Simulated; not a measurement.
Reactions of C₃H₆F₂, SMILES `FCCCF`.

Isolated molecules relaxed with PBE0-D4/def2-TZVP; ΔE leaves out vibrations. CCSD(T)/CBS adds triple-zeta CCSD(T) − MP2 to the extrapolated MP2 energy (def2 sets, frozen cores). This one scheme is used for every species. One conformer a species, not always the lowest.

(1) Order these by ΔE at CCSD(T)/CBS, lowest first. (Best estimate.)
A. `FCCCF` + H₂S → `FCCCS` + H–F
B. `FCCCF` + CH₃OH → `COCCCF` + H–F
C. `FCCCF` + `CCCO` → `CCCOCF` + `CCF`
D. `FCCCF` + `O[SiH2][SiH3]` → `FCO[SiH2][SiH3]` + `CCF`
E. `FCCCF` + `CC(O)F` → `CC(F)OCCF` + fluoromethane

Largest T1 diagnostic: 0.013, for `FCO[SiH2][SiH3]`.

Results:

(1) A (-0.36 eV), B (-0.15 eV), C (+0.08 eV), D (+0.24 eV), E (+0.58 eV).

Wall-clock times of runs on species here: PBE0-D4/def2-TZVP vibrational analysis (11 runs), 1.2 s to 3.9 min each. They ran on 2 to 8 threads of various AMD EPYC, Arm Neoverse and Intel Xeon processors (where recorded). Some shared hosts; development build.
